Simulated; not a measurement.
**Nudged elastic band run: BClH$_{6}$N$_{2}$**

input.yaml

```yaml
crystal:
  periodic: [false, false, false]
  atoms:
    - { symbol: B, position_ang: [0.004747, -0.417563, -0.268143] }
    - { symbol: Cl, position_ang: [0.007775, -0.947029, 1.464723] }
    - { symbol: "N", position_ang: [1.253277, -0.233168, -0.894961] }
    - { symbol: H, position_ang: [2.123575, -0.380602, -0.408665] }
    - { symbol: H, position_ang: [1.358155, 0.069344, -1.852621] }
    - { symbol: "N", position_ang: [-1.2465, -0.217817, -0.884167] }
    - { symbol: H, position_ang: [-2.114665, -0.361607, -0.392557] }
    - { symbol: H, position_ang: [-1.354844, 0.081608, -1.842296] }
    - { symbol: H, position_ang: [-0.190532, 2.899513, 1.71932] }
    - { symbol: H, position_ang: [-0.193387, 2.157223, 1.695666] }
basis:
  gaussian: { orbitals: "6-31G*" }
hamiltonian:
  xc: b3lyp
  dispersion: d4
neb:
  order_check: false
  images: 7
  f_tol: 0.05
  max_iterations: 60
  final_atoms:
    - { symbol: B, position_ang: [0.18836312, 0.9049119, -0.66229103] }
    - { symbol: Cl, position_ang: [-0.72308421, -0.52801516, 2.7084358] }
    - { symbol: "N", position_ang: [1.33729423, 0.19471118, -1.03900866] }
    - { symbol: H, position_ang: [1.40419373, -0.81394847, -1.06972883] }
    - { symbol: H, position_ang: [2.22140803, 0.65708592, -1.18842975] }
    - { symbol: "N", position_ang: [-1.04136446, 0.22833567, -0.30326236] }
    - { symbol: H, position_ang: [-1.20847394, -0.71598388, -0.63670022] }
    - { symbol: H, position_ang: [-1.89564396, 0.77212243, -0.31801397] }
    - { symbol: H, position_ang: [0.22531518, 2.09684893, -0.58387569] }
    - { symbol: H, position_ang: [-0.86040672, -0.14616651, 1.4291737] }
  initial_path:
    images:
      - { positions_ang: [[0.004747, -0.417563, -0.268143], [0.007775, -0.947029, 1.464723], [1.253277, -0.233168, -0.894961], [2.123575, -0.380602, -0.408665], [1.358155, 0.069344, -1.852621], [-1.2465, -0.217817, -0.884167], [-2.114665, -0.361607, -0.392557], [-1.354844, 0.081608, -1.842296], [-0.190532, 2.899513, 1.71932], [-0.193387, 2.157223, 1.695666]] }
      - { positions_ang: [[0.00345671, -0.31105046, -0.19788496], [0.01241056, -0.68000895, 1.65350694], [1.2730471, -0.18589351, -0.86538006], [2.03954789, -0.52997852, -0.5531627], [1.46579926, 0.26551432, -1.66610408], [-1.2728585, -0.16783857, -0.84949], [-2.09275577, -0.47662098, -0.44380571], [-1.41641927, 0.25315828, -1.7347165], [-0.18497293, 2.53314643, 1.39265465], [-0.17965405, 1.94947397, 1.60068142]] }
      - { positions_ang: [[0.00216642, -0.20453792, -0.12762691], [0.01704612, -0.41298891, 1.84229088], [1.29281721, -0.13861902, -0.83579912], [1.95552079, -0.67935504, -0.69766041], [1.57344352, 0.46168464, -1.47958716], [-1.299217, -0.11786014, -0.814813], [-2.07084654, -0.59163497, -0.49505441], [-1.47799454, 0.42470856, -1.62713701], [-0.17941386, 2.16677986, 1.0659893], [-0.16592111, 1.74172495, 1.50569683]] }
      - { positions_ang: [[0.00087613, -0.09802539, -0.05736887], [0.02168168, -0.14596886, 2.03107483], [1.31258731, -0.09134453, -0.80621818], [1.87149368, -0.82873156, -0.84215811], [1.68108778, 0.65785495, -1.29307024], [-1.3255755, -0.06788171, -0.780136], [-2.04893731, -0.70664895, -0.54630312], [-1.53956982, 0.59625883, -1.51955751], [-0.1738548, 1.80041329, 0.73932396], [-0.15218816, 1.53397592, 1.41071225]] }
      - { positions_ang: [[-0.00041416, 0.00848715, 0.01288918], [0.02631724, 0.12105119, 2.21985877], [1.33235742, -0.04407004, -0.77663724], [1.78746657, -0.97810808, -0.98665581], [1.78873204, 0.85402527, -1.10655332], [-1.351934, -0.01790328, -0.745459], [-2.02702808, -0.82166293, -0.59755183], [-1.60114509, 0.76780911, -1.41197802], [-0.16829573, 1.43404672, 0.41265861], [-0.13845521, 1.32622689, 1.31572767]] }
      - { positions_ang: [[0.04678016, 0.23259334, -0.15590587], [-0.16103313, -0.0412154, 2.34200303], [1.33359162, 0.01562526, -0.84223009], [1.69164836, -0.93706818, -1.00742407], [1.89690104, 0.80479043, -1.12702243], [-1.27429161, 0.04365646, -0.63490984], [-1.82238954, -0.79524317, -0.60733893], [-1.67476981, 0.76888744, -1.13848701], [-0.069893, 1.59974727, 0.16352503], [-0.31894309, 0.95812854, 1.34408918]] }
      - { positions_ang: [[0.09397448, 0.45669953, -0.32470092], [-0.34838349, -0.20348199, 2.46414728], [1.33482582, 0.07532057, -0.90782295], [1.59583015, -0.89602828, -1.02819232], [2.00507004, 0.75555559, -1.14749154], [-1.19664923, 0.10521619, -0.52436068], [-1.61775101, -0.76882341, -0.61712603], [-1.74839452, 0.76996577, -0.86499599], [0.02850972, 1.76544782, -0.08560854], [-0.49943096, 0.59003019, 1.37245069]] }
      - { positions_ang: [[0.1411688, 0.68080571, -0.49349598], [-0.53573385, -0.36574857, 2.58629154], [1.33606003, 0.13501588, -0.9734158], [1.50001194, -0.85498837, -1.04896057], [2.11323903, 0.70632076, -1.16796065], [-1.11900685, 0.16677593, -0.41381152], [-1.41311248, -0.74240365, -0.62691313], [-1.82201924, 0.7710441, -0.59150498], [0.12691245, 1.93114838, -0.33474211], [-0.67991884, 0.22193184, 1.40081219]] }
      - { positions_ang: [[0.18836312, 0.9049119, -0.66229103], [-0.72308421, -0.52801516, 2.7084358], [1.33729423, 0.19471118, -1.03900866], [1.40419373, -0.81394847, -1.06972883], [2.22140803, 0.65708592, -1.18842975], [-1.04136446, 0.22833567, -0.30326236], [-1.20847394, -0.71598388, -0.63670022], [-1.89564396, 0.77212243, -0.31801397], [0.22531518, 2.09684893, -0.58387569], [-0.86040672, -0.14616651, 1.4291737]] }
```

Command:

```bash
$ dft run input.yaml --threads 1 --pin off --max-ram 2048MiB --backend cpu --events-out ev --progress --plain --runs-dir out
```

Output, in part (warnings, iteration lines, the closing report on the highest movable image, with atoms numbered from 0):

```
NEB end point (image 0): max|allowed force component| = 2.445e-2 eV/Å (the criterion of neb.relax_end_points is 1.000e-2)
NEB end point (image 8): max|allowed force component| = 2.126e-2 eV/Å (the criterion of neb.relax_end_points is 1.000e-2)
NEB iter   1: max|band force component| = 1.019e1 eV/Å  barrier→ = 5.0276 eV  barrier← = 4.5589 eV  Δτ_max = 0.2000 Å  (232 SCF iters)
NEB iter   2: max|band force component| = 1.635e0 eV/Å  barrier→ = 3.5034 eV  barrier← = 3.0347 eV  Δτ_max = 0.2000 Å  (196 SCF iters)
NEB iter   3: max|band force component| = 1.140e0 eV/Å  barrier→ = 2.9101 eV  barrier← = 2.4414 eV  Δτ_max = 0.2000 Å  (195 SCF iters)
NEB iter   4: max|band force component| = 9.274e-1 eV/Å  barrier→ = 2.6402 eV  barrier← = 2.1715 eV  Δτ_max = 0.2000 Å  (188 SCF iters)
NEB iter   5: max|band force component| = 8.568e-1 eV/Å  barrier→ = 2.3569 eV  barrier← = 1.8882 eV  Δτ_max = 0.1992 Å  (192 SCF iters)
NEB iter   6: max|band force component| = 1.563e0 eV/Å  barrier→ = 2.1219 eV  barrier← = 1.6532 eV  Δτ_max = 0.1000 Å  (188 SCF iters)
NEB iter   7: max|band force component| = 1.297e0 eV/Å  barrier→ = 1.9330 eV  barrier← = 1.4643 eV  Δτ_max = 0.1016 Å  (188 SCF iters)
NEB iter   8: max|band force component| = 9.223e-1 eV/Å  barrier→ = 1.7099 eV  barrier← = 1.2412 eV  Δτ_max = 0.1010 Å  (184 SCF iters)
NEB iter   9: max|band force component| = 7.368e-1 eV/Å  barrier→ = 1.6468 eV  barrier← = 1.1781 eV  Δτ_max = 0.1009 Å  (185 SCF iters)
NEB iter  10: max|band force component| = 6.550e-1 eV/Å  barrier→ = 1.5620 eV  barrier← = 1.0933 eV  Δτ_max = 0.0502 Å  (189 SCF iters)
NEB iter  11: max|band force component| = 5.503e-1 eV/Å  barrier→ = 1.5020 eV  barrier← = 1.0333 eV  Δτ_max = 0.0501 Å  (178 SCF iters)
NEB iter  12: max|band force component| = 5.176e-1 eV/Å  barrier→ = 1.4625 eV  barrier← = 0.9938 eV  CI = image 5  Δτ_max = 0.0500 Å  (178 SCF iters)
NEB iter  13: max|band force component| = 5.998e-1 eV/Å  barrier→ = 1.4797 eV  barrier← = 1.0110 eV  CI = image 5  Δτ_max = 0.0995 Å  (172 SCF iters)
NEB iter  14: max|band force component| = 7.851e-1 eV/Å  barrier→ = 1.4498 eV  barrier← = 0.9811 eV  CI = image 5  Δτ_max = 0.1978 Å  (184 SCF iters)
NEB iter  15: max|band force component| = 8.754e-1 eV/Å  barrier→ = 1.3543 eV  barrier← = 0.8856 eV  CI = image 5  Δτ_max = 0.1989 Å  (195 SCF iters)
NEB iter  16: max|band force component| = 9.028e-1 eV/Å  barrier→ = 1.3555 eV  barrier← = 0.8868 eV  CI = image 6  Δτ_max = 0.1984 Å  (191 SCF iters)
NEB iter  17: max|band force component| = 1.154e0 eV/Å  barrier→ = 1.4139 eV  barrier← = 0.9452 eV  CI = image 4  Δτ_max = 0.1023 Å  (192 SCF iters)
NEB iter  18: max|band force component| = 1.204e0 eV/Å  barrier→ = 1.5382 eV  barrier← = 1.0695 eV  CI = image 4  Δτ_max = 0.2000 Å  (192 SCF iters)
NEB iter  19: max|band force component| = 9.616e-1 eV/Å  barrier→ = 1.7339 eV  barrier← = 1.2652 eV  CI = image 4  Δτ_max = 0.2000 Å  (191 SCF iters)
NEB iter  20: max|band force component| = 1.228e0 eV/Å  barrier→ = 2.2288 eV  barrier← = 1.7601 eV  CI = image 4  Δτ_max = 0.1996 Å  (190 SCF iters)
NEB iter  21: max|band force component| = 1.332e0 eV/Å  barrier→ = 2.4159 eV  barrier← = 1.9472 eV  CI = image 4  Δτ_max = 0.0995 Å  (195 SCF iters)
NEB iter  22: max|band force component| = 5.859e-1 eV/Å  barrier→ = 2.3521 eV  barrier← = 1.8834 eV  CI = image 4  Δτ_max = 0.0997 Å  (191 SCF iters)
NEB iter  23: max|band force component| = 5.134e-1 eV/Å  barrier→ = 2.3283 eV  barrier← = 1.8596 eV  CI = image 4  Δτ_max = 0.1000 Å  (180 SCF iters)
NEB iter  24: max|band force component| = 3.947e-1 eV/Å  barrier→ = 2.3021 eV  barrier← = 1.8334 eV  CI = image 4  Δτ_max = 0.1010 Å  (185 SCF iters)
NEB iter  25: max|band force component| = 3.489e-1 eV/Å  barrier→ = 2.2980 eV  barrier← = 1.8293 eV  CI = image 4  Δτ_max = 0.1007 Å  (192 SCF iters)
NEB iter  26: max|band force component| = 2.971e-1 eV/Å  barrier→ = 2.2949 eV  barrier← = 1.8262 eV  CI = image 4  Δτ_max = 0.1003 Å  (192 SCF iters)
NEB iter  27: max|band force component| = 3.165e-1 eV/Å  barrier→ = 2.2935 eV  barrier← = 1.8248 eV  CI = image 4  Δτ_max = 0.0507 Å  (188 SCF iters)
NEB iter  28: max|band force component| = 2.209e-1 eV/Å  barrier→ = 2.2928 eV  barrier← = 1.8241 eV  CI = image 4  Δτ_max = 0.0503 Å  (190 SCF iters)
NEB iter  29: max|band force component| = 2.463e-1 eV/Å  barrier→ = 2.2912 eV  barrier← = 1.8225 eV  CI = image 4  Δτ_max = 0.0503 Å  (189 SCF iters)
NEB iter  30: max|band force component| = 2.000e-1 eV/Å  barrier→ = 2.2887 eV  barrier← = 1.8200 eV  CI = image 4  Δτ_max = 0.1012 Å  (186 SCF iters)
NEB iter  31: max|band force component| = 2.184e-1 eV/Å  barrier→ = 2.2857 eV  barrier← = 1.8170 eV  CI = image 4  Δτ_max = 0.1007 Å  (187 SCF iters)
NEB iter  32: max|band force component| = 3.212e-1 eV/Å  barrier→ = 2.2823 eV  barrier← = 1.8136 eV  CI = image 4  Δτ_max = 0.1003 Å  (190 SCF iters)
NEB iter  33: max|band force component| = 3.131e-1 eV/Å  barrier→ = 2.2799 eV  barrier← = 1.8112 eV  CI = image 4  Δτ_max = 0.1006 Å  (188 SCF iters)
NEB iter  34: max|band force component| = 3.613e-1 eV/Å  barrier→ = 2.2786 eV  barrier← = 1.8099 eV  CI = image 4  Δτ_max = 0.0503 Å  (187 SCF iters)
NEB iter  35: max|band force component| = 2.657e-1 eV/Å  barrier→ = 2.2781 eV  barrier← = 1.8094 eV  CI = image 4  Δτ_max = 0.0503 Å  (187 SCF iters)
NEB iter  36: max|band force component| = 3.146e-1 eV/Å  barrier→ = 2.2780 eV  barrier← = 1.8093 eV  CI = image 4  Δτ_max = 0.1011 Å  (182 SCF iters)
NEB iter  37: max|band force component| = 4.142e-1 eV/Å  barrier→ = 2.2779 eV  barrier← = 1.8092 eV  CI = image 4  Δτ_max = 0.1941 Å  (182 SCF iters)
NEB iter  38: max|band force component| = 4.168e-1 eV/Å  barrier→ = 2.2778 eV  barrier← = 1.8091 eV  CI = image 4  Δτ_max = 0.0971 Å  (175 SCF iters)
NEB iter  39: max|band force component| = 3.912e-1 eV/Å  barrier→ = 2.2778 eV  barrier← = 1.8091 eV  CI = image 4  Δτ_max = 0.0972 Å  (178 SCF iters)
NEB iter  40: max|band force component| = 3.825e-1 eV/Å  barrier→ = 2.2778 eV  barrier← = 1.8091 eV  CI = image 4  Δτ_max = 0.1929 Å  (173 SCF iters)
NEB iter  41: max|band force component| = 1.950e-1 eV/Å  barrier→ = 2.2778 eV  barrier← = 1.8091 eV  CI = image 4  Δτ_max = 0.1916 Å  (176 SCF iters)
NEB iter  42: max|band force component| = 5.678e-1 eV/Å  barrier→ = 2.2778 eV  barrier← = 1.8091 eV  CI = image 4  Δτ_max = 0.0975 Å  (168 SCF iters)
NEB iter  43: max|band force component| = 1.191e-1 eV/Å  barrier→ = 2.2778 eV  barrier← = 1.8091 eV  CI = image 4  Δτ_max = 0.1949 Å  (172 SCF iters)
NEB iter  44: max|band force component| = 2.605e-1 eV/Å  barrier→ = 2.2778 eV  barrier← = 1.8091 eV  CI = image 4  Δτ_max = 0.0978 Å  (168 SCF iters)
NEB iter  45: max|band force component| = 1.148e-1 eV/Å  barrier→ = 2.2778 eV  barrier← = 1.8091 eV  CI = image 4  Δτ_max = 0.1964 Å  (164 SCF iters)
NEB iter  46: max|band force component| = 3.699e-1 eV/Å  barrier→ = 2.2778 eV  barrier← = 1.8091 eV  CI = image 4  Δτ_max = 0.0993 Å  (167 SCF iters)
NEB iter  47: max|band force component| = 2.059e-1 eV/Å  barrier→ = 2.2778 eV  barrier← = 1.8091 eV  CI = image 4  Δτ_max = 0.0963 Å  (163 SCF iters)
NEB iter  48: max|band force component| = 1.539e-1 eV/Å  barrier→ = 2.2778 eV  barrier← = 1.8091 eV  CI = image 4  Δτ_max = 0.0987 Å  (163 SCF iters)
NEB iter  49: max|band force component| = 9.982e-2 eV/Å  barrier→ = 2.2778 eV  barrier← = 1.8091 eV  CI = image 4  Δτ_max = 0.0974 Å  (169 SCF iters)
NEB iter  50: max|band force component| = 4.751e-2 eV/Å  barrier→ = 2.2778 eV  barrier← = 1.8091 eV  CI = image 4  Δτ_max = 0.0000 Å  (344 SCF iters)
Total energy: -16277.55843903 eV, -598.1892393090 hartree
Atom 0 at    -0.053786     0.396593    -0.204408 Å, force    -0.000035     0.000090     0.000029 eV/Å
Atom 1 at    -0.064638    -0.343147     2.053466 Å, force    -0.000012     0.000009    -0.000024 eV/Å
Atom 2 at     1.198247     0.259158    -0.845206 Å, force     0.000009    -0.000091     0.000001 eV/Å
Atom 3 at     1.396126    -0.628104    -1.290933 Å, force     0.000004     0.000024    -0.000006 eV/Å
Atom 4 at     2.028556     0.646152    -0.417653 Å, force    -0.000015     0.000026     0.000003 eV/Å
Atom 5 at    -1.335846     0.074335    -0.703032 Å, force    -0.000004    -0.000148     0.000024 eV/Å
Atom 6 at    -2.064698    -0.219893    -0.068620 Å, force     0.000020     0.000020    -0.000008 eV/Å
Atom 7 at    -1.403985    -0.356810    -1.614645 Å, force     0.000004     0.000079    -0.000004 eV/Å
Atom 8 at    -0.030627     1.672725     0.363698 Å, force     0.000018    -0.000015     0.000008 eV/Å
Atom 9 at    -0.021747     1.148893     1.063632 Å, force     0.000012     0.000009    -0.000023 eV/Å
Dipole moment:     0.097169     0.126806    -0.803548 e Å
```

It converged. The profile has 2 maxima (images 4, 6) with wells between them (image 5): this band takes more than one step, which may be the mechanism or a detour left from its start path. A structure lower than the first end lies on the path between it and the top, so the climb from that side starts below the end, which may itself be a saddle point or a shallow side well. Neighbouring images differ by up to 2.3 eV, so the band resolves the path poorly. A vibrational analysis at the climbing image gives one clearly imaginary mode, 763i cm⁻¹: a first-order saddle point. The orbitals stay closed-shell, which can raise the energy where a bond breaks towards radicals; this wasn't checked here.

Final band (atoms are numbered from 1 in the order of the input):

```
image  path coordinate (Å)  energy (kcal/mol)  B1–Cl2 (Å)  H9–H10 (Å)  B1–H9 (Å)
    0                 0.00                0.0        1.81        0.74       3.87
    1                 2.46               -0.6        1.81        0.74       4.14
    2                 4.91               -0.5        1.81        0.74       4.33
    3                 7.37                0.1        1.81        0.74       3.50
    4                 9.82               52.5        2.38        0.87       1.40
    5                12.33               11.3        3.52        3.00       1.19
    6                14.85               16.6        3.75        1.83       1.21
    7                17.36               16.6        3.83        2.09       1.20
    8                19.87               10.8        3.77        3.20       1.20
```

The run took 19 min on 1 thread of Arm Neoverse V1 (shared host), peak memory 0.18 GiB.
